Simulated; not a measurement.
`O=C([SiH3])[SeH]` + `[SH][AlH][SH]` → `[SiH3][S][AlH][SH]` + `O=C[SeH]`  (ligand exchange at the Si–C bond)

Isolated molecules relaxed with PBE0-D4/def2-TZVP; ΔE leaves out vibrations. CCSD(T)/CBS is the MP2 limit (def2-TZVPP, def2-QZVPP) plus CCSD(T) − MP2 in def2-TZVPP, frozen cores. This one scheme is used for every species. Functionals use def2-TZVPP. B3LYP here is the variant with VWN-RPA as its local correlation; programs differ in this. For Se outer-core shells are correlated without core-valence functions, which leaves a few kJ/mol of doubt a bond. Scalar relativity is left out up to krypton. One conformer a species, not always the lowest.

`O=C([SiH3])[SeH]`:

```xyz
8

O     1.455   -1.492    0.436
C     0.861   -0.594   -0.083
Si   -0.792    0.062    0.657
Se    1.569    0.219   -1.716
H    -1.297    1.216   -0.127
H    -1.758   -1.061    0.614
H    -0.513    0.459    2.058
H     0.475    1.190   -1.839
```

`[SH][AlH][SH]`:

Z-matrix (Å, degrees):
```
Al
S 1 2.178
S 1 2.178 2 116.1
H 1 1.576 2 122.0 3 180.0
H 2 1.344 1 92.3 3 180.0
H 3 1.345 1 92.3 2 180.0
```

`[SiH3][S][AlH][SH]`:

```xyz
9

Si    0.533   -0.433   -1.408
S     1.588    0.654    0.097
Al    0.138    0.739    1.724
S    -1.914    0.023    1.560
H     1.428   -0.499   -2.587
H    -0.732    0.253   -1.786
H     0.202   -1.806   -0.950
H     0.601    1.352    3.095
H    -1.843   -0.284    0.253
```

`O=C[SeH]`:

```xyz
5

O     1.147   -1.333    0.266
C     0.271   -0.529    0.250
Se    0.221    0.944   -0.992
H    -0.594   -0.545    0.937
H    -1.046    1.464   -0.461
```

```json
{"level": "PBE-D4", "ΔE (kJ/mol)": "-66.2", "difference from CCSD(T)/CBS": "2.5"}
{"level": "r2SCAN-D4", "ΔE (kJ/mol)": "-69.1", "difference from CCSD(T)/CBS": "-0.4"}
{"level": "ωB97X-V", "ΔE (kJ/mol)": "-70.4", "difference from CCSD(T)/CBS": "-1.7"}
{"level": "B2PLYP", "ΔE (kJ/mol)": "-65.9", "difference from CCSD(T)/CBS": "2.8"}
{"level": "PBE", "ΔE (kJ/mol)": "-63.7", "difference from CCSD(T)/CBS": "5.0"}
{"level": "r2SCAN", "ΔE (kJ/mol)": "-68.4", "difference from CCSD(T)/CBS": "0.3"}
{"level": "PBE0", "ΔE (kJ/mol)": "-70.0", "difference from CCSD(T)/CBS": "-1.3"}
{"level": "B3LYP", "ΔE (kJ/mol)": "-62.3", "difference from CCSD(T)/CBS": "6.4"}
{"level": "HF/def2-TZVPP", "ΔE (kJ/mol)": "-74.1", "difference from CCSD(T)/CBS": "-5.4"}
{"level": "SCS-MP2/def2-TZVPP", "ΔE (kJ/mol)": "-70.8", "difference from CCSD(T)/CBS": "-2.1"}
{"level": "CCSD(T)/def2-TZVPP", "ΔE (kJ/mol)": "-67.7", "difference from CCSD(T)/CBS": "1.0"}
{"level": "HF/def2-QZVPP", "ΔE (kJ/mol)": "-73.8", "difference from CCSD(T)/CBS": "-5.1"}
{"level": "SCS-MP2/def2-QZVPP", "ΔE (kJ/mol)": "-71.3", "difference from CCSD(T)/CBS": "-2.6"}
{"level": "HF/CBS(def2)", "ΔE (kJ/mol)": "-73.8", "difference from CCSD(T)/CBS": "-5.1"}
{"level": "MP2/CBS(def2)", "ΔE (kJ/mol)": "-74.2", "difference from CCSD(T)/CBS": "-5.5"}
{"level": "CCSD/CBS(def2)", "ΔE (kJ/mol)": "-69.7", "difference from CCSD(T)/CBS": "-1.0"}
{"level": "CCSD(T)/CBS", "ΔE (kJ/mol)": "-68.7", "difference from CCSD(T)/CBS": "0"}
```

Largest T1 diagnostic among the species: 0.015.

The D4 term adds −4.0 kJ/mol with B3LYP and −2.3 kJ/mol with PBE0; it sums over pairs of atoms, weighted by their polarisabilities, and B3LYP, whose exchange is more repulsive, gets the larger term. From PBE to PBE0 (25 % exact exchange), in def2-TZVPP and without D4, ΔE moves by −6.3 kJ/mol.

CCSD(T)/CBS has its own doubt, a few kJ/mol and more with outer-core shells, so smaller differences from it don't rank the levels.

Wall times of runs on species here (5 to 9 atoms): PBE-D4/def2-TZVPP single point (4 runs), 1.9 to 4.1 s each on 2 to 4 threads; r2SCAN-D4/def2-TZVPP single point (4 runs), 4.2 to 8.5 s each on 2 to 4 threads; wB97X-V/def2-TZVPP single point (4 runs), 6.5 to 15 s each on 2 to 4 threads; MP2/def2-QZVPP single point (3 runs), 16 to 29 s each on 2 to 4 threads; PBE0-D4/def2-TZVP relaxation (4 runs), 17 to 53 s each on 2 to 4 threads; PBE0-D4/def2-TZVP vibrational analysis (3 runs), 69 s to 3.4 min each on 2 threads. They ran on Arm Neoverse N1 or Arm Neoverse V1 (where recorded). Some hosts were shared, and the program was a development build.
